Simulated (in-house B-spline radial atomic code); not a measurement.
# Ionising the rutherfordium ion Rf⁸⁺ with different functionals

Computed with a radial B-spline atomic code at the basis-set limit: scalar-relativistic (spin-free X2C) Hamiltonian, Fermi nucleus of rms radius 5.95324 fm, spin-polarised at highest spin, spherical fractional occupations for the functionals, the average over the highest-spin determinants for Hartree-Fock. The ionisation energy is the difference of two self-consistent energies, [Rn] 5f10 → [Rn] 5f9, without Breit or QED terms; ε is the level of the shell that loses the electron (its least bound occupied spin orbital). There is no spin-orbit coupling in this Hamiltonian.

Hybrids are left out here: with spherical fractional occupations of an open shell their exact exchange keeps a self-interaction that integer-occupation calculations don't have.

| method | rung | ΔSCF (eV) | -ε(5f) (eV) |
| --- | --- | --- | --- |
| Hartree-Fock | Hartree-Fock | 145.11 | 147.85 |
| LDA VWN5 | LDA | 148.71 | 137.49 |
| LDA PW92 | LDA | 148.70 | 137.48 |
| LDA exchange-only | LDA | ? | ? |
| PBE | GGA | ? | ? |
| PBEsol | GGA | 148.40 | 137.19 |
| BLYP | GGA | 147.99 | 136.79 |
| RPBE | GGA | 148.28 | 137.08 |
| PW91 | GGA | 148.43 | 137.22 |
| BP86 | GGA | 148.46 | 137.24 |
| AM05 | GGA | 148.50 | 137.28 |
| OLYP | GGA | 149.10 | 137.87 |
| TPSS | meta-GGA | 148.11 | 136.94 |
| SCAN | meta-GGA | 148.02 | 136.89 |
| r2SCAN | meta-GGA | 147.97 | 136.88 |
| M06-L | meta-GGA | 148.00 | 136.89 |
| revTPSS | meta-GGA | 148.19 | 137.00 |

Task: What does PBE give?

Result: ΔSCF 148.33 eV, and -ε(5f) = 137.12 eV.

Task: What does LDA exchange-only give?

Result: ΔSCF 146.37 eV, and -ε(5f) = 135.19 eV.

Task: How do they compare with the NIST value?

Result: NIST lists 146 eV ± 2.2 (tabulated theory, ground level to ground level). Errors run from -0.99 to +3.00 eV; all lie within about twice that uncertainty, so the table can't rank the methods. Hartree-Fock also lacks correlation.

Run times: 17 timed runs behind this needed 0.35 to 4.1 s of wall time each (median 0.4 s), on one thread (processor not recorded).
